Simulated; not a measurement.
Values are calculated unless marked as measured or tabulated.
Charge is removed step by step from the 6s down level of Rn, starting from [Xe] 4f14 5d10 6s(up 1, down 1) 6p6. Code: a radial shooting solver on a logarithmic mesh with Libxc functionals. Model: scalar-relativistic Kohn-Sham, LDA (Slater exchange, Perdew-Wang correlation), spin-polarised, spherical densities, point nucleus.

| removed (e) | E - E(0) (eV) | eigenvalue (eV) | E minus straight line (eV) |
|---|---|---|---|
| 0 | 0.000 | -22.173 | 0.000 |
| 0.1 | 2.262 | -23.083 | -0.425 |
| 0.2 | 4.616 | -24.005 | -0.758 |
| 0.3 | 7.062 | -24.939 | -0.999 |
| 0.4 | 9.602 | -25.883 | -1.145 |
| 0.5 | 12.237 | -26.837 | -1.197 |
| 0.6 | 14.968 | -27.800 | -1.153 |
| 0.7 | 17.796 | -28.773 | -1.012 |
| 0.8 | 20.721 | -29.755 | -0.774 |
| 0.9 | 23.745 | -30.745 | -0.436 |
| 1 | 26.869 | -31.744 | 0.000 |

Removing the whole electron costs 26.869 eV by Delta-SCF, against 22.173 eV from minus the eigenvalue at the starting occupation. Slater's transition state (half an electron removed) gives 26.837 eV. Integrating minus the eigenvalue over the occupation (Janak's theorem) gives 26.877 eV. In this scalar-relativistic scheme the density is built from large components alone, so the theorem holds only approximately. The mean slope of the eigenvalue, de/dn, is 9.57 eV per electron.

Timing: 11 timed runs behind this needed 0.3 to 0.31 s of wall time each (median 0.3 s), on one thread (processor not recorded).
